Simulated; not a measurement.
Reactions of C3H6BClO2, SMILES `CB(Cl)OC(C)=O`.

Isolated molecules relaxed with PBE0-D4/def2-TZVP; ΔE leaves out vibrations. CBS: MP2 limit from def2 TZ/QZ plus the TZ coupled-cluster correction, frozen cores. This one scheme is used for every species. DFT in def2-TZVPP. def2 core potentials past Kr. For Ga, I, In outer-core shells are correlated without core-valence functions, which leaves a few kJ/mol of doubt a bond. Scalar relativity is left out up to krypton. Each species was taken in one conformer, which may not be the lowest.

```
                                                             reaction  HF/CBS(def2) (kcal/mol)  ωB97M-V (kcal/mol)  CCSD(T)/CBS(def2) (kcal/mol)
   `CB(Cl)OC(C)=O` + `C[O][GaH][OH]` → `C[O][GaH][O]C` + `CC(=O)OBCl`                     23.0                27.3                          27.3
                    `CB(Cl)OC(C)=O` + `CBF` → `CB(C)Cl` + `CC(=O)OBF`                     -3.2                -2.0                          -2.3
  `CB(Cl)OC(C)=O` + `C=C[SiH](F)F` → `C=CB(C)Cl` + `CC(=O)O[SiH](F)F`                     -4.3                -2.7                          -3.7
        `CB(Cl)OC(C)=O` + `NC[SiH2]F` → `CB(Cl)CN` + `CC(=O)O[SiH2]F`                     -2.2                -2.0                          -2.6
                       `CB(Cl)OC(C)=O` + HCl → `CB(Cl)Cl` + `CC(=O)O`                      4.6                 2.9                           3.3
`CB(Cl)OC(C)=O` + `[SiH3]B[SiH3]` → `CB(Cl)B[SiH3]` + `CC(=O)O[SiH3]`                      1.1                 1.8                           1.5
                    `CB(Cl)OC(C)=O` + `FCI` → `CB(F)OC(C)=O` + `ClCI`                    -19.3               -18.0                         -19.3
                        `CB(Cl)OC(C)=O` + NH₃ → `CB(N)Cl` + `CC(=O)O`                     -6.7                -7.2                          -6.5
     `CB(Cl)OC(C)=O` + `C#[C][InH2]` → `CBOC(C)=O` + `C#[C][InH][Cl]`                    -12.8                -7.3                          -9.4
                    `CB(Cl)OC(C)=O` + `CCO` → `CCOB(C)Cl` + `CC(=O)O`                    -10.3               -11.6                         -11.4
```

Largest T1 diagnostic: 0.015, for `C[O][GaH][OH]`.

Wall-clock times of runs on species here (2 to 14 atoms): PBE0-D4/def2-TZVPP single point (29 runs), 0.2 to 5.5 s each on 2 to 4 threads, plus one NVIDIA H100 GPU for 4 of the runs; PBE0-D4/def2-TZVP vibrational analysis (24 runs), 1.5 s to 4.9 min each on 2 to 4 threads, plus one NVIDIA H100 GPU for 2 of the runs. They ran on various AMD EPYC, Arm Neoverse and Intel Xeon processors (where recorded). Some hosts and some GPUs were shared, so the times are rough. The program was a development build.
